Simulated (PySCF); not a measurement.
Species: Au(CO)Me, C2H3AuO (singlet state).
Bonds: Au1–C2, Au1–C4, C2–O3. Hydrogens: H5, H6, H7 on C4.

Computed by this run: PBE0-D3(BJ)/def2-SVP geometry optimisation, gas phase, def2 core potentials past Kr in PySCF; density fitting, grid level 1; the optimiser is geomeTRIC in internal coordinates, started from a GFN2-xTB structure with every atom displaced at random (about 0.03 Å).

Step 1: E = -7855.5775 eV
```
atom  x, y, z in Å  |  force x, y, z in eV/Å
Au1     0.0448    0.3818    0.6103    0.067   0.088  -0.140
C2     -0.0471    0.2639    2.5777   -0.051  -0.696  -0.037
O3     -0.1373   -0.3604    3.5226    0.027   0.516   0.030
C4      0.0789   -0.0335   -1.4021   -0.415  -0.037  -0.064
H5     -0.9577   -0.1386   -1.7691   -0.005   0.059   0.086
H6      0.5718   -0.9931   -1.6216    0.201   0.098   0.069
H7      0.5386    0.7779   -1.9865    0.175  -0.028   0.055
```

Step 2: E = -7855.6295 eV
```
atom  x, y, z in Å  |  force x, y, z in eV/Å
Au1     0.0334    0.3386    0.5926    0.014  -0.006   0.203
C2     -0.0464    0.2258    2.5669   -0.029  -0.446  -0.047
O3     -0.1285   -0.3060    3.5662    0.025   0.374  -0.054
C4      0.0590   -0.0369   -1.4140    0.178   0.048  -0.108
H5     -0.9701   -0.1267   -1.7849   -0.123  -0.016  -0.079
H6      0.5898   -0.9812   -1.6332   -0.042   0.135   0.038
H7      0.5545    0.7846   -1.9621   -0.023  -0.089   0.047
```

Step 3: E = -7855.6788 eV
```
atom  x, y, z in Å  |  force x, y, z in eV/Å
Au1     0.0149    0.2381    0.5914   -0.050  -0.130   0.182
C2     -0.0475    0.1548    2.5680    0.002  -0.102  -0.178
O3     -0.1120   -0.1921    3.6439    0.016   0.133   0.011
C4      0.0407   -0.0387   -1.4370    0.407   0.150   0.082
H5     -0.9816   -0.1073   -1.8343   -0.005  -0.039  -0.091
H6      0.6058   -0.9582   -1.6772   -0.199   0.052  -0.012
H7      0.5715    0.8015   -1.9233   -0.171  -0.064   0.006
```

Step 4: E = -7855.7083 eV
```
atom  x, y, z in Å  |  force x, y, z in eV/Å
Au1    -0.0004    0.1227    0.5947   -0.051  -0.103   0.128
C2     -0.0519    0.0880    2.5640    0.010   0.026  -0.208
O3     -0.0981   -0.0730    3.6819   -0.006   0.021   0.144
C4      0.0386   -0.0377   -1.4429    0.381   0.123   0.107
H5     -0.9747   -0.0870   -1.8618   -0.060  -0.033  -0.094
H6      0.6060   -0.9408   -1.7261   -0.144  -0.013  -0.053
H7      0.5722    0.8258   -1.8784   -0.131  -0.021  -0.024
```

Problem. Estimate the geometry and energy of step 5. (The exact step hangs on the optimiser's Hessian estimate; all steps are aligned on step 4, rigid shifts and turns removed.)

Solution. E = -7855.7219 eV, largest force 0.110 eV/Å
```
atom  x, y, z in Å  |  force x, y, z in eV/Å
Au1    -0.0086    0.0091    0.6048   -0.023  -0.037  -0.022
C2     -0.0588    0.0299    2.5669    0.003   0.037  -0.097
O3     -0.0898    0.0397    3.6970   -0.003  -0.011   0.110
C4      0.0475   -0.0376   -1.4414    0.072   0.036   0.048
H5     -0.9655   -0.0678   -1.8740    0.016  -0.009   0.005
H6      0.6009   -0.9263   -1.7849   -0.033  -0.023  -0.033
H7      0.5662    0.8509   -1.8370   -0.032   0.008  -0.010
```

The energy changes by -0.0136 eV. The first-order estimate −F·Δx gives -0.0220 eV and the mean of the old and new forces, exact on a quadratic surface, -0.0132 eV. The step makes an angle of 78° with the force vector and moves no atom by more than 0.114 Å.

The cost below is that of the whole optimisation. The run took 15 s on one thread, AMD EPYC 9R45 (x86_64) (shared host), and the process peaked at 0.35 GiB of memory.
